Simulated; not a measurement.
Values are calculated unless marked as measured or tabulated.
Removal energies from neutral californium, [Rn] 5f10 7s2, by Delta-SCF beside the eigenvalue of the level emptied. Code: a radial shooting solver on a logarithmic mesh with Libxc functionals. Model: scalar-relativistic Kohn-Sham, BLYP, spin-polarised, spherical densities, finite nucleus; Fermi nuclear charge, rms radius of each element as measured or else 0.836 A^(1/3) + 0.57 fm. Open shells are filled with parallel spins first.

\begin{tabular}{lrrr}
removed from & final configuration & Delta-SCF (eV) & -eigenvalue (eV) \\ \hline
7s & [Rn] 5f10 7s1 & 6.337 & 3.795 \\
5f & [Rn] 5f9 7s2 & 8.313 & 2.627 \\
6p & [Hg] 5f10 6p5 7s2 & 27.905 & 23.168 \\
6s & [Xe] 4f14 5d10 5f10 6s1 6p6 7s2 & 60.093 & 54.740 \\
\end{tabular}

Cost: 5 timed runs behind this needed 0.28 to 2.6 s of wall time each (median 0.28 s), on one thread (processor not recorded).
